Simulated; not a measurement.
Born–Oppenheimer molecular dynamics of ClH₆MgNO₂ (11 atoms, charge 0, multiplicity 1). It starts at the highest image of a converged band, a first-order saddle point between two minima.

The calculation used an electronic-structure code, RKS BHLYP-D4/def2-SVP.

- ensemble: NVE (velocity Verlet)
- time step: 0.5 fs
- steps asked: 200
- starting velocities drawn for: 300 K
- seed: 8791

First frame:

```xyz
11
Properties=species:S:1:pos:R:3
Mg -0.579 -1.121 -0.769
O 0.257 -1.212 0.969
Cl -1.409 -2.858 -1.870
H 0.361 1.134 0.083
N -0.355 0.869 -1.039
H 0.654 -0.196 1.198
O 0.951 1.055 1.069
H 0.567 -1.905 1.543
H 0.174 1.168 -1.851
H -1.197 1.434 -1.063
H 0.575 1.631 1.730
```

Q: What does the run give?

A: The run went to its last step.

```yaml
steps_done: 200
time_covered: 100 fs
mean_temperature_over_the_second_half: 471 K
spread_of_the_potential_energy_over_the_second_half: 11.1 meV per atom
mean_potential_energy_of_the_second_half_above_the_start: -18.2 meV per atom
```

The conserved energy stayed within 0.49 meV per atom of its start (net change 0.19 meV per atom), so the integration is sound. The kinetic energy rose, since the run started high on the potential surface and went downhill. It ends in pieces (ClH4MgNO + H2O), so much of that is their flight and rotation, not heat. A run of 0.1 ps of so small a system gives no equilibrium averages. The orbitals stay closed-shell, which can raise the energy where a bond breaks towards radicals; this wasn't checked here.

Q: What happens to the structure?

A: Between its relaxed ends the band would form O2–H6, H4–O7 and break H4–N5, H6–O7. These pairs go: O2–H6 1.11 → 1.65 Å, H4–O7 1.15 → 2.33 Å, H4–N5 1.36 → 0.94 Å, H6–O7 1.29 → 1.02 Å. In the last frame they stand as before the step (other bonds may differ from the relaxed reactants and products). It ends as ClH4MgNO + H2O. Pairs count as bonded within 1.25 times the sum of covalent radii (0.12 Å more for H–H). The details hang on the random start.

Q: How do temperature and energy run in time?

A: 
```json
{"time (fs)": "0", "T (K)": "300", "potential energy less start (eV)": "0.000", "conserved less start (meV/atom)": "0.00"}
{"time (fs)": "8", "T (K)": "540", "potential energy less start (eV)": "-0.282", "conserved less start (meV/atom)": "-0.30"}
{"time (fs)": "16", "T (K)": "294", "potential energy less start (eV)": "0.010", "conserved less start (meV/atom)": "0.19"}
{"time (fs)": "24", "T (K)": "624", "potential energy less start (eV)": "-0.380", "conserved less start (meV/atom)": "-0.28"}
{"time (fs)": "32", "T (K)": "479", "potential energy less start (eV)": "-0.204", "conserved less start (meV/atom)": "0.32"}
{"time (fs)": "40", "T (K)": "704", "potential energy less start (eV)": "-0.476", "conserved less start (meV/atom)": "-0.48"}
{"time (fs)": "48", "T (K)": "518", "potential energy less start (eV)": "-0.253", "conserved less start (meV/atom)": "-0.02"}
{"time (fs)": "56", "T (K)": "405", "potential energy less start (eV)": "-0.121", "conserved less start (meV/atom)": "0.12"}
{"time (fs)": "64", "T (K)": "406", "potential energy less start (eV)": "-0.125", "conserved less start (meV/atom)": "-0.20"}
{"time (fs)": "72", "T (K)": "315", "potential energy less start (eV)": "-0.017", "conserved less start (meV/atom)": "0.02"}
{"time (fs)": "80", "T (K)": "490", "potential energy less start (eV)": "-0.222", "conserved less start (meV/atom)": "-0.07"}
{"time (fs)": "88", "T (K)": "677", "potential energy less start (eV)": "-0.441", "conserved less start (meV/atom)": "-0.29"}
{"time (fs)": "96", "T (K)": "505", "potential energy less start (eV)": "-0.237", "conserved less start (meV/atom)": "0.09"}
```

Run time: 8.3 min on 2 threads of Intel(R) Xeon(R) Platinum 8488C (Sapphire Rapids), with other jobs on the host, peak memory 0.27 GiB.
